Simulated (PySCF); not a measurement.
# Spinor energies of Cm(83+) (curium, charge +83)

Start: [Ne] 3s2 3p1; 3p1/2 filled at m_j = +1/2. Calculated with PySCF 2.14 in an uncontracted even-tempered set (17 s from 36 bohr⁻², ratio 2.4; 15 p from 46 bohr⁻², ratio 2.4; 4 d from 150 bohr⁻², ratio 2.6; 4 f from 220 bohr⁻², ratio 2.6): generalised Hartree-Fock with the X2C-1e Hamiltonian and a Gaussian nucleus; one run each with spin-orbit coupling (SO) switched off, then screened by Boettger's factors.

```
spinor shell  electrons  ε, spin-free (eV)  ε, screened SO (eV)  weight of nominal j (screened SO)  rms radius, screened SO (bohr)
       1s1/2          2          -137500.5            -137392.6                              1.000                          0.0143
       2s1/2          2           -32706.4             -32669.5                              1.000                          0.0572
       2p1/2          2           -28288.2             -31901.2                              1.000                          0.0477
       3s1/2          2           -13209.7             -13198.0                              1.000                           0.139
       3p1/2          1           -11984.8             -12965.0                              1.000                           0.130
```

(1) Where does 2p3/2 lie, and what is the 2p spin-orbit splitting (screened SO)?

| quantity | spin-free | screened SO |
| --- | --- | --- |
| E (hartree) | -21416.39056 | -21540.73432 |
| M_J | 1/2 | 1/2 |
| ⟨J²⟩ | 1.104 | 0.750 |
| ⟨L²⟩ | 2.000 | 2.089 |
| ⟨S²⟩ | 0.750 | 0.838 |

Each row is a mean over spinors that exchange with the open shell spreads, by up to 34.725 eV (2p1/2).

Breit and QED terms are absent; they matter most for the inner s and p1/2 levels.

Densities and radii are taken from the X2C orbitals without a picture-change correction, which distorts them close to the nucleus.

Without spin-orbit coupling the j labels of p, d and f shells carry no meaning; the spin-free column gives the mean over the occupied spinors of each nl shell, and its ⟨J²⟩ belongs to a mixture of degenerate components.

Answers

(1) At -27036.8 eV, 4864.5 eV above 2p1/2.
